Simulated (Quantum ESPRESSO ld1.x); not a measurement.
The numbers below are computed, except where a source is named.
Lr+, 102 electrons, occupied as [Xe] 4f14 5d10 5f14 6p6 7s2 6d2 (not the ground configuration). Level of theory: Dirac Kohn-Sham, relativistic LDA (MacDonald-Vosko exchange, VWN5 correlation), spin-unpolarised, spherical densities, point nucleus; open shells fill j = l - 1/2 first (ld1.x of Quantum ESPRESSO 7.5).

X-ray form factor f0, the Fourier transform of the density (f0(0) = 102):

sin(theta)/lambda (1/angstrom),f0 (electrons)
0.05,100.690
0.1,97.266
0.15,92.749
0.2,87.921
0.25,83.140
0.3,78.531
0.4,70.049
0.5,62.747
0.6,56.619
0.8,47.204
1,40.457
1.25,34.230
1.5,29.271
2,21.499

Cost: the calculation behind this needed 1.4 s (wall time) on one thread (processor not recorded).
